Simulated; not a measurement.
Final energies of CuCl in kcal/mol relative to the state "singlet", each level at its own relaxed geometry (unnamed code in def2-TZVP; open shells unrestricted; singlets unrestricted at PBE, unrestricted at r2SCAN, unrestricted at B3LYP (VWN5), unrestricted at PBE0). Multiplicity 5 is not shown (unconverged, doubtful, dissociated or too high). These are local relaxations, not a global search.

The multiplicity alone is fixed; the levels may sit in different spatial states of the open shells.

The structure taken as zero, at PBE0/def2-TZVP:

```xyz
2

Cu    -0.6505    -0.5652    -0.5784
Cl     0.6505     0.5652     0.5784
```
Charge 0, spin multiplicity 1.

```json
[
 {"state": "singlet", "ends at PBE0 as": "bonds of the start (C∞v)", "PBE": "0.0", "r2SCAN": "0.0", "B3LYP (VWN5)": "0.0", "PBE0": "0.0"},
 {"state": "triplet", "ends at PBE0 as": "bonds of the start (C∞v)", "PBE": "52.6", "r2SCAN": "49.4", "B3LYP (VWN5)": "54.8", "PBE0": "[?]"}
]
```

**Question.** Estimate the withheld PBE0 energies.

**Answer.** 
- triplet, PBE0: 54.0
